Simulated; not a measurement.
Basis-set extrapolation for C3H7B (`BC1CC1`) (PBE0-D4/def2-TZVP geometry, frozen core). Multiplicity 1, RHF reference.

|  | def2-TZVPP | def2-QZVPP |
| --- | --- | --- |
| HF | -142.366336 | -142.373043 |
| MP2 correlation | -0.610644 | -0.648224 |
| CCSD(T) correlation | -0.677429 | not run |

Energies in hartree. Use E(X) = E(∞) + A·exp(−7.88·√X) for Hartree–Fock and E(X) = E(∞) + B·X^(−2.97) for correlation, with X = 3 and 4, and add CCSD(T) minus MP2 of the smaller set to the MP2 limit.

Task: What is the CCSD(T) energy at the basis-set limit?

Result: HF limit: -142.373043 + (-0.006707) × 0.13774 = -142.37397. MP2 limit: -0.648224 + (-0.037580) × 0.74074 = -0.67606. Higher-order term: -0.677429 − (-0.610644) = -0.06678. Total: -143.11681 hartree, 191.8 kJ/mol below CCSD(T)/def2-TZVPP.

Wall-clock times of runs on this molecule (11 atoms): PBE0-D4/def2-TZVPP single point, 3.2 s; PBE0-D4/def2-TZVP vibrational analysis, 2.6 min. They ran on 2 threads of Arm Neoverse V1. The hosts were shared, and the program was a development build.
